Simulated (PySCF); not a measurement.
Geometry (Å), atoms numbered from 1 in this order:
```xyz
19

Ga    0.0107    0.0036   -1.0998
C     0.0252   -0.0186    1.0814
N     0.0063   -0.0204    2.2439
C    -0.0235   -0.0232    3.6510
H     0.4859    0.8717    4.0352
H     0.4830   -0.9212    4.0317
H    -1.0659   -0.0223    3.9997
C     1.9756    0.0150   -1.4519
H     2.1512   -0.0153   -2.5403
H     2.4851   -0.8596   -1.0170
H     2.4643    0.9247   -1.0681
C    -0.9847    1.7094   -1.3921
H    -1.0572    1.9062   -2.4750
H    -0.4771    2.5761   -0.9392
H    -2.0138    1.6700   -1.0005
C    -0.9819   -1.6965   -1.4293
H    -1.9873   -1.6883   -0.9784
H    -0.4432   -2.5803   -1.0517
H    -1.1156   -1.8376   -2.5150
```

Geometry: PBE0-D3(BJ)/def2-SVP; GIAO absolute shieldings from PySCF 2.14, gas phase, non-relativistic, averaged over equivalent atoms.

At PBE0/pcSseg-1 (pcSseg-2 on Ga) (225 basis functions, 2.7 min wall time on 1 thread of an Intel Xeon, shared host):
```csv
atoms,σ (ppm)
Ga1,1394.0
C2,21.3
C4,158.3
C8/C12/C16,194.0
N3,83.6
H5/H6/H7,27.97
H9/H10/H11/H13/H14/H15/H17/H18/H19,31.79
```

Problem. Estimate the result of repeating the calculation with PBE/pcSseg-1 (pcSseg-2 on Ga).

Solution. 
```tsv
atoms	σ at PBE/pcSseg-1 (pcSseg-2 on Ga)	change
Ga1	1331.6	-62.4
C2	20.3	-1.0
C4	154.3	-4.0
C8/C12/C16	188.6	-5.4
N3	81.1	-2.5
H5/H6/H7	27.88	-0.09
H9/H10/H11/H13/H14/H15/H17/H18/H19	31.65	-0.14
```

The largest change is at Ga1 (Ga bonded to 4 C). Cost: 225 basis functions, 2.6 min wall time on 1 thread of an Intel Xeon, shared host. The order of the carbon signals is the same at both levels.

Relativistic effects, spin–orbit coupling among them, are left out; they matter for Ga and for the light atoms bonded to it.
